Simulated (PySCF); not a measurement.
Al2(mu-OH)2(Br)4 (Al2Br4H2O2), SMILES [Br][Al]([Br])[OH].[Br][Al]([Br])[OH] (of the two monomers; the molecule is their bridged dimer), neutral, multiplicity 1.

The structure is a stationary point at B3LYP-D3(BJ)/def2-SVP. The geometry has at least one imaginary mode, so it is a saddle point at that level. The isomer is the one that the SMILES or the coordinates give; other isomers of the formula were not compared. Other conformers were not sampled.

The numbers are results of M06-2X/def2-SVP run with PySCF, not measurements.

Symmetry labels are those of the subgroup D2h that the program uses (full group D2h).

List the valence orbital energies around the gap with their symmetry. (An estimate is asked for; the answer gives what the named calculation found.)


```json
[
 {"orbital": "HOMO−7", "symmetry": "B3u", "energy (eV)": "-10.19"},
 {"orbital": "HOMO−6", "symmetry": "Ag", "energy (eV)": "-10.19"},
 {"orbital": "HOMO−5", "symmetry": "B2g", "energy (eV)": "-10.01"},
 {"orbital": "HOMO−4", "symmetry": "B1u", "energy (eV)": "-9.99"},
 {"orbital": "HOMO−3", "symmetry": "Au", "energy (eV)": "-9.79"},
 {"orbital": "HOMO−2", "symmetry": "B1g", "energy (eV)": "-9.73"},
 {"orbital": "HOMO−1", "symmetry": "B2u", "energy (eV)": "-9.54"},
 {"orbital": "HOMO", "symmetry": "B3g", "energy (eV)": "-9.50"},
 {"orbital": "LUMO", "symmetry": "Ag", "energy (eV)": "-0.08"},
 {"orbital": "LUMO+1", "symmetry": "B3u", "energy (eV)": "0.39"},
 {"orbital": "LUMO+2", "symmetry": "B1u", "energy (eV)": "1.27"},
 {"orbital": "LUMO+3", "symmetry": "B2g", "energy (eV)": "1.69"}
]
```
